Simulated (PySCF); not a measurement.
C₂H₅Se, charge -1, singlet, at a GFN2-xTB geometry (a state made from the parent by changing its charge) (in this run its highest filled SCF level lies above zero, so its values depend strongly on the basis, on diffuse functions most of all). Base run: B3LYP/6-31G, TDDFT in PySCF.

The PySCF input:
```python
from pyscf import gto, scf, dft, tdscf

mol = gto.M(
    atom='''
C    -2.049316   -0.449025    0.161664
C    -0.642424   -1.000450    0.223639
Se    0.713727    0.376971   -0.100683
H    -2.237663   -0.014562   -0.818425
H    -2.780258   -1.241745    0.346591
H    -2.177574    0.332790    0.908070
H    -0.490681   -1.773447   -0.532838
H    -0.430091   -1.423206    1.208016
''',
    basis='6-31g',
    charge=-1,
    spin=0,
    verbose=3,
)

mf = dft.RKS(mol)
mf.xc = 'b3lyp'
mf.kernel()
td = mf.TDDFT()
td.nstates = 5
td.kernel()
td.analyze()
```

Variants of this job, named by their change:

```tsv
change	first excitation (eV)	oscillator strength of the first	second (eV)	core-seconds (rough)
base	4.68	0.005	4.73	30
functional = hf	5.46	0.005	5.50	9
guess vectors = 13 for 5 states	4.68	0.005	4.73	30
functional = pbe0	4.86	0.006	4.91	50
nstates = 10	4.68	0.005	4.73	40
functional = pbe	4.42	0.006	4.52	10
functional = m062x	4.86	0.005	4.90	100
functional = camb3lyp	4.89	0.005	4.93	80
states = triplets; response = Tamm-Dancoff	4.11	-	4.17	20
nstates = 2	4.68	0.005	4.73	30
```

An iterative solver can miss low states, so a row lists the states that it found.
